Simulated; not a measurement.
Reactions of `C[O][AlH][NH2]`.

Calculated with an electronic-structure code (gas phase, PBE0-D4/def2-TZVP geometries, no zero-point term in ΔE). CBS: MP2 limit from def2 TZ/QZ plus the TZ coupled-cluster correction, frozen cores. Small cases extrapolate CCSD(T) itself. Functionals use def2-TZVPP. Open shells (•) are unrestricted, without spin–orbit coupling. Spin–orbit coupling would lower the free atoms: a little for F. One conformer a species, not always the lowest.

```json
{"reaction": "`C[O][AlH][NH2]` + CH₃OH → `C[O][AlH][O]C` + NH₃", "CCSD(T)/CBS(def2) (kJ/mol)": "?"}
{"reaction": "`C[O][AlH][NH2]` + `[CH3]`• → `C[O][Al][NH2]`• + CH₄", "CCSD(T)/CBS(def2) (kJ/mol)": "-92"}
{"reaction": "`C[O][AlH][NH2]` + `FCOCF` → `CC(F)OCF` + `[NH2][AlH][OH]`", "CCSD(T)/CBS(def2) (kJ/mol)": "-91"}
{"reaction": "`C[O][AlH][NH2]` + `OC(=S)S` → `CSC(O)=S` + `[NH2][AlH][OH]`", "CCSD(T)/CBS(def2) (kJ/mol)": "-56"}
{"reaction": "`C[O][AlH][NH2]` + NH₃ → `[NH2][AlH][NH2]` + CH₃OH", "CCSD(T)/CBS(def2) (kJ/mol)": "?"}
{"reaction": "`C[O][AlH][NH2]` + F• → `C[O][Al][NH2]`• + H–F", "CCSD(T)/CBS(def2) (kJ/mol)": "?"}
{"reaction": "`C[O][AlH][NH2]` + `[OH]`• → `C[O][Al][NH2]`• + H₂O", "CCSD(T)/CBS(def2) (kJ/mol)": "-149"}
{"reaction": "`C[O][AlH][NH2]` + `[SiH3]S` → `C[O][AlH][S][SiH3]` + NH₃", "CCSD(T)/CBS(def2) (kJ/mol)": "-33"}
{"reaction": "`C[O][AlH][NH2]` + H₂S → `C[O][AlH][SH]` + NH₃", "CCSD(T)/CBS(def2) (kJ/mol)": "-26"}
{"reaction": "`C[O][AlH][NH2]` + `BF` → `[NH2][AlH][BH]F` + CH₃OH", "CCSD(T)/CBS(def2) (kJ/mol)": "174"}
```

(1) Fill in the missing values. (An estimate is asked.)

Largest T1 diagnostic: 0.017, for `OC(=S)S`.

Extrapolated directly: `C[O][AlH][NH2]` + NH₃ → `[NH2][AlH][NH2]` + CH₃OH.

Results:

(1) The calculation gave: `C[O][AlH][NH2]` + CH₃OH → `C[O][AlH][O]C` + NH₃: -43.3 kJ/mol; `C[O][AlH][NH2]` + NH₃ → `[NH2][AlH][NH2]` + CH₃OH: +45.7 kJ/mol; `C[O][AlH][NH2]` + F• → `C[O][Al][NH2]`• + H–F: -215.6 kJ/mol.

Wall-clock times of runs on species here (2 to 12 atoms): PBE0-D4/def2-TZVPP single point (22 runs), 0.15 to 5.5 s each on 2 to 4 threads; PBE0-D4/def2-TZVP relaxation (22 runs), 0.6 s to 2.5 min each on 2 to 4 threads; CCSD(T)/def2-TZVPP single point (22 runs), 0.25 s to 3.3 min each on 2 to 4 threads, plus one NVIDIA H100 GPU for one of the runs; PBE0-D4/def2-TZVP vibrational analysis (19 runs), 0.8 s to 2.6 min each on 2 to 4 threads. They ran on various AMD EPYC, Arm Neoverse and Intel Xeon processors (where recorded). Some hosts and some GPUs were shared with other jobs. The program was a development build.
